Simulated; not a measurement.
Reaction (hydrogenolysis of a Ge–C bond): `[CH3][Ge]([OH])([OH])[Cl]` + H₂ → `[OH][GeH]([OH])[Cl]` + CH₄

Computed with an electronic-structure code on PBE0-D4/def2-TZVP structures; ΔE is electronic, products minus reactants. CCSD(T)/CBS adds triple-zeta CCSD(T) − MP2 to the extrapolated MP2 energy (def2 sets, frozen cores). This one scheme is used for every species. DFT in def2-TZVPP. B3LYP here is the variant with VWN-RPA as its local correlation; programs differ in this. HSE06 is defined as in plane-wave codes. For Ge outer-core shells are correlated without core-valence functions, which leaves a few kJ/mol of doubt a bond. Scalar relativity is left out up to krypton. Each species was taken in one conformer, which may not be the lowest.

CCSD(T)/CBS gives -14.9 kJ/mol.

**Question.** Another level gave -20.8 kJ/mol. Which?
A. CCSD(T)/def2-TZVPP
B. B3LYP-D4/def2-TZVPP
C. CAM-B3LYP/def2-TZVPP
D. HSE06/def2-TZVPP

**Answer.** B. B3LYP-D4 -20.8, HSE06 -24.9, CAM-B3LYP -29.2, CCSD(T)/def2-TZVPP -16.6 kJ/mol.

Largest T1 diagnostic among the species: 0.011.

Leaving LDA and LC-ωPBE aside and taking each functional with its dispersion term where it has one, the values, not all of them listed here, spread over 15.0 kJ/mol, from B97M-V to revPBE-D4. LDA lies +4.5 kJ/mol from PBE without D4. At CCSD(T), def2-SVP lies −15.9 kJ/mol from the extrapolated value and def2-TZVPP −1.6 kJ/mol. The D4 term adds +9.5 kJ/mol with B3LYP and +5.3 kJ/mol with PBE0; it sums over pairs of atoms, weighted by their polarisabilities, and B3LYP, whose exchange is more repulsive, gets the larger term.

CCSD(T)/CBS has its own doubt, a few kJ/mol and more with outer-core shells, so smaller differences from it don't rank the levels.

Wall times of runs on species here (2 to 10 atoms): revPBE-D4/def2-TZVPP single point (4 runs), 0.1 to 2.4 s each; PBE0-D4/def2-TZVPP single point (4 runs), 0.05 to 5.5 s each; CCSD(T)/def2-SVP single point (4 runs), 0.1 to 11 s each; PBE0-D4/def2-TZVP vibrational analysis (4 runs), 0.15 s to 3.1 min each. They ran on 2 to 4 threads of AMD EPYC 7R13 (where recorded). Some hosts were shared, and the program was a development build.
